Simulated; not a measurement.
Question: Numerical settings for the uranium ion U75+, [Ne] 3s2 3p5. Calculated with a radial shooting solver on a logarithmic mesh with Libxc functionals: scalar-relativistic Kohn-Sham, PBE, spin-unpolarised, spherical densities, point nucleus. The defaults (mesh step 0.008 in ln r, mesh end at 40 bohr or more with all orbitals vanishing there, Anderson mixing 0.5 over 9 steps, a residual threshold with the energy settled to 1e-9 hartree or 1e-11 of itself, here a cap of 78 iterations) give E = -20928.629 hartree and 3p at -10086.6 eV in 13 iterations. Run on one thread of a shared host, so times are rough (Arm Neoverse N1): 0.09 s of CPU time, 0.09 s wall, 13 iterations on 2476 mesh points. One setting is changed at a time: mesh step in ln r 0.12; mesh step in ln r 0.003; mesh step in ln r 0.02; residual threshold 1e-16; residual threshold 1e-05; mixing 0.2; linear mixing, mixing 1; linear mixing, mixing 0.5; mixing history 2; iteration cap 5. Which runs fail to converge, and which converge to a wrong energy?

Answer: Not converged within the cap: mesh step in ln r 0.12; residual threshold 1e-16; iteration cap 5. No run marked as converged misses the energy by more than 1 mhartree.
